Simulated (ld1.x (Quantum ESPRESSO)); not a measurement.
## Pseudopotential generation for plutonium: PAW, Wu–Cohen, scalar-relativistic.

The input file (ld1.x (Quantum ESPRESSO) 7.5):

```
&input
   title='Pu', zed=94., rel=1, dft='WC', iswitch=3,
   config='[Rn] 5f6 6d0 7s0.5 7p0',
   nld=4, rlderiv=2.95, eminld=-6.0, emaxld=5.0, deld=0.02
 /
 &inputp
   pseudotype=3, lpaw=.true., tm=.true., lloc=-1, rcloc=1.50,
   nlcc=.true., new_core_ps=.true.,
   which_augfun='PSQ', rmatch_augfun=0.35,
   file_pseudopw='Pu.UPF', file_wfcaegen='ae.wfc', file_wfcncgen='nc.wfc', file_beta='beta', file_chi='chi', file_wfcusgen='us.wfc'
 /
8
6S  1  0   2.00   0.00  0.70  0.75  0.0
7S  2  0   0.50   0.00  0.70  0.75  0.0
6P  2  1   6.00   0.00  2.25  2.70  0.0
7P  3  1   0.00   0.00  2.25  2.70  0.0
6D  3  2   0.00   0.00  2.20  2.35  0.0
6D  3  2   0.00  -0.20  2.20  2.35  0.0
5F  4  3   6.00   0.00  0.30  0.40  0.0
5F  4  3   0.00  -0.40  0.30  0.40  0.0
 &test
   configts(1)='5f6 6s2 6p6 6d0 7s0.5 7p0'
 /
```

Command:

```bash
ld1.x < Pu.in > Pu.out
```

Resulting log (shortened: banner, matrices, multipoles, cross overlaps and the repeated all-electron block are left out):

```
[... start of the log left out ...]
     s(7P/7P) =  1.000000  <r> =   4.8594  <r2> =   26.3787  r(max) =   4.3458

     ------------------------ End of All-electron run ------------------------

     --------------------- Generating PAW atomic setup --------------------

      Generating local potential from pseudized AE potential:
      Matching radius rcloc =   1.5000

      Local pseudo, rcloc= 1.502 Estimated cut-off energy=    10.91 Ry

      Computing core charge for nlcc:

       r > 1.03 : true rho core
      Core charge pseudized with two Bessel functions
      Integrated core pseudo-charge :  29.42
      Wfc-us  6S rcutus= 0.746  Estimated cut-off energy=   141.70 Ry
      Wfc-us  7S rcutus= 0.746  Estimated cut-off energy=   149.62 Ry
      Wfc-us  6P rcutus= 2.669  Estimated cut-off energy=    11.99 Ry
      Wfc-us  7P rcutus= 2.669  Estimated cut-off energy=    22.02 Ry
      Wfc-us  6D rcutus= 2.355  Estimated cut-off energy=    20.03 Ry
      Wfc-us  6D rcutus= 2.355  Estimated cut-off energy=    21.02 Ry
      Wfc-us  5F rcutus= 0.399  Estimated cut-off energy=  1245.77 Ry
      Wfc-us  5F rcutus= 0.399  Estimated cut-off energy=  1253.06 Ry

     Required augmentation: PSQ   radius:    0.350000

     Q pseudized with Bessel functions
     Expected ecutrho=    4928.4668 due to l1=  3   l2=  3

 %%%%%%%%%%%%%%%%%%%%%%%%%%%%%%%%%%%%%%%%%%%%%%%%%%%%%%%%%%%%%%%%%%%%%%%%%%%%%%
     Error in routine new_paw_hamiltonian (1):
     negative rho
 %%%%%%%%%%%%%%%%%%%%%%%%%%%%%%%%%%%%%%%%%%%%%%%%%%%%%%%%%%%%%%%%%%%%%%%%%%%%%%

     stopping ...
```

The run stopped because the spherical valence density built from the smooth waves and the augmentation charge turned negative at some radius.

The run took about 0.33 s on one core of a shared server CPU.
